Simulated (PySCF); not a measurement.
Inner-shell spinors of the heavy atoms in SMILES C[Se]c1ccc(N(C)C)cc1, C$_{9}$H$_{13}$NSe

Atom-mapped SMILES (the numbers label the heavy atoms): `[CH3:1][Se:2][c:3]1[cH:4][cH:5][c:6]([N:7]([CH3:8])[CH3:9])[cH:10][cH:11]1`; H(Xn) means a hydrogen on atom n.

Method: core levels at PBE/pcSseg-1 (x2c-TZVPall-2c with s functions decontracted on Se), no solvent, finite nuclei, structure from GFN2-xTB; PySCF 2.14 with density-fitted X2C routines. The geometry comes from tight binding; its bonds to heavy atoms can be off by up to a tenth of an ångström.

Spinor energies are not binding energies: they lack relaxation and carry the functional's self-interaction error, while the splittings of deep shells compare well with spectra.

**Question.** List the spinor energies −ε of Se2 between 25 eV and 9 keV with their spin–orbit splittings (two-component X2C with spin–orbit coupling (screened-nuclear two-electron part)).

**Answer.** 
```tsv
shell	−ε (eV)	splitting (eV)
2s	1605.2	
2p1/2	1439.7	41.26
2p3/2	1398.5	
3s	211.86	
3p1/2	155.33	5.84
3p3/2	149.49	
3d3/2	52.16	0.85
3d5/2	51.31
```

Run time: the PySCF run behind this (24 atoms in its input) took 5.7 min on one thread of Intel Xeon Platinum 8375C, with a peak memory of 1.7 GiB. The host was shared with other jobs, which can slow a run.
